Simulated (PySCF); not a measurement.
Core levels of [WH(CO)5]- ([H][W-](<-[C-]#[O+])(<-[C-]#[O+])(<-[C-]#[O+])(<-[C-]#[O+])<-[C-]#[O+], [C5HO5W]-)

Cartesian coordinates in Å; atom numbers follow the order of the lines, from 1:
```xyz
12

W     0.010   -0.005    0.120
H    -0.007   -0.017    1.954
C     0.016   -0.004   -1.900
O     0.016   -0.009   -3.062
C     2.053    0.004    0.281
O     3.201    0.008    0.408
C    -2.034   -0.015    0.260
O    -3.183   -0.020    0.377
C     0.002    2.032    0.327
O    -0.003    3.174    0.498
C     0.020   -2.044    0.313
O     0.024   -3.187    0.475
```

Total charge -1.

Level of theory for the core levels: PBE0/pcSseg-1 (x2c-TZVPall-2c with s functions decontracted on W), gas phase, Gaussian nuclear model, PBE0-D3(BJ)/def2-SVP geometry (PySCF integrals, density fitting).

Spinor energies are not binding energies: they lack relaxation and carry the functional's self-interaction error, while the splittings of deep shells compare well with spectra.

List the spinor energies −ε of W1 between 25 eV and 9 keV with their spin–orbit splittings (2c X2C, spin–orbit coupling included (SNSO)).

Results:


```json
{"shell": "3s", "−ε (eV)": "2776.3", "splitting (eV)": ""}
{"shell": "3p1/2", "−ε (eV)": "2540.2", "splitting (eV)": "293.44"}
{"shell": "3p3/2", "−ε (eV)": "2246.8", "splitting (eV)": ""}
{"shell": "3d3/2", "−ε (eV)": "1850.8", "splitting (eV)": "63.49"}
{"shell": "3d5/2", "−ε (eV)": "1787.3", "splitting (eV)": ""}
{"shell": "4s", "−ε (eV)": "575.9", "splitting (eV)": ""}
{"shell": "4p1/2", "−ε (eV)": "477.6", "splitting (eV)": "68.23"}
{"shell": "4p3/2", "−ε (eV)": "409.4", "splitting (eV)": ""}
{"shell": "4d3/2", "−ε (eV)": "247.95", "splitting (eV)": "12.72"}
{"shell": "4d5/2", "−ε (eV)": "235.23", "splitting (eV)": ""}
{"shell": "4f5/2", "−ε (eV)": "31.89", "splitting (eV)": "2.20"}
{"shell": "4f7/2", "−ε (eV)": "29.69", "splitting (eV)": ""}
{"shell": "5s", "−ε (eV)": "76.97", "splitting (eV)": ""}
{"shell": "5p1/2", "−ε (eV)": "47.30", "splitting (eV)": "9.73"}
{"shell": "5p3/2", "−ε (eV)": "37.57", "splitting (eV)": ""}
```

Run time: the PySCF run behind this (12 atoms in its input) took 13 min of wall time on one thread of Arm Neoverse V2, with a peak memory of 2.2 GiB. The host was shared with other jobs, which can slow a run.
